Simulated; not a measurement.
Reactions of CH₆BFSSi (`FC[SiH2]BS`).

Program: an electronic-structure code. Geometries: PBE0-D4/def2-TZVP. ΔE: electronic, gas phase. CBS: MP2 limit from def2 TZ/QZ plus the TZ coupled-cluster correction, frozen cores. This one scheme is used for every species. Functionals use def2-TZVPP. Elements past krypton have def2 core potentials. For Br, I, Se outer-core shells are correlated without core-valence functions, which leaves a few kJ/mol of doubt a bond. Scalar relativity is left out up to krypton. One conformer a species, not always the lowest. Close contacts that the SMILES don't draw, and that count in the energies: Al···F 2.02 Å in `FC[SiH2][AlH][Cl]`.

```tsv
reaction	PBE0-D4 (kJ/mol)	B2PLYP (kJ/mol)
`FC[SiH2]BS` + `C[NH][AlH][Cl]` → `FC[SiH2][AlH][Cl]` + `CNBS`	-69	-62
`FC[SiH2]BS` + `N[SiH3]` → `[SiH3]NBS` + `FC[SiH3]`	-119	-130
`FC[SiH2]BS` + `OI` → `FC[SiH2]I` + `OBS`	-364	-366
`FC[SiH2]BS` + HBr → `FC[SiH2]Br` + `BS`	-103	-113
`FC[SiH2]BS` + H–F → `FC[SiH2]F` + `BS`	-129	-155
`FC[SiH2]BS` + `[SiH3][SeH]` → `SB[SiH2][SeH]` + `FC[SiH3]`	-6	-5
```

Question: Give the CCSD(T)/CBS values in the same order. (Estimate.)

Answer: Computed: -64, -124, -365, -111, -141, -6 kJ/mol.

Largest T1 diagnostic: 0.015, for `BS`.

Wall-clock times of runs on species here (2 to 11 atoms): PBE0-D4/def2-TZVPP single point (17 runs), 0.15 to 6.5 s each; CCSD(T)/def2-TZVPP single point (17 runs), 0.25 s to 3.4 min each. They ran on 2 to 4 threads of various AMD EPYC, Arm Neoverse and Intel Xeon processors (where recorded). Some hosts were shared, and the program was a development build.
